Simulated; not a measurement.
# Strength of the O–Ga bond: C3H9GaO3 → C2H6GaO2 + CH3O

Species: C3H9GaO3 `C[O][Ga]([O]C)[O]C`, singlet; C2H6GaO2 `C[O][Ga][O]C`, doublet; CH3O `C[O]`, doublet. 

Shapes, held fixed at every level: PBE0-D4/def2-TZVP. Flexible molecules stand in one conformer, not always the lowest. Programs: an electronic-structure code. The zero-point and thermal change to 298 K, harmonic and unscaled (PBE0-D4/def2-TZVP), is -15.5 kJ/mol.

```csv
level,kind,ΔH(298 K) (kJ/mol),less CCSD(T)/def2-TZVPP
MP2/def2-SVP,perturbation theory,+403.7,+21.8
MP2/def2-TZVPP,perturbation theory,+417.3,+35.4
r2SCAN-D4/def2-TZVPP,meta-GGA,+341.7,-40.2
BHLYP-D4/def2-TZVPP,global hybrid,+345.8,-36.1
PBE0-D4/def2-TZVPP,global hybrid,+349.4,-32.5
wB97M-V/def2-TZVPP,range-separated hybrid,+365.2,-16.7
CCSD/def2-TZVPP,coupled cluster or CI,+373.3,-8.6
CCSD(T)/def2-TZVPP,coupled cluster or CI,+381.9,0.0
```

The highest level, CCSD(T)/def2-TZVPP, gives ΔH(298 K) = +381.9 kJ/mol; the levels span +341.7 to +417.3. The column of differences is taken from that level and isn't an error. No measured value is set beside it here. Open shells run unrestricted. Relativity is left out for Ga. Outer-core shells of Ga are correlated in most correlated rows, in sets that cover them unevenly.

Time and hardware: 21 timed runs behind this (inputs of 5 to 16 atoms) needed 1.2 s to 2.2 min of wall time each (median 11 s), on 2 threads of AMD EPYC 7R13 (where recorded), plus one NVIDIA H100 GPU for 10 of the runs. Some hosts and some GPUs were shared, so the times are rough. The program was a development build.
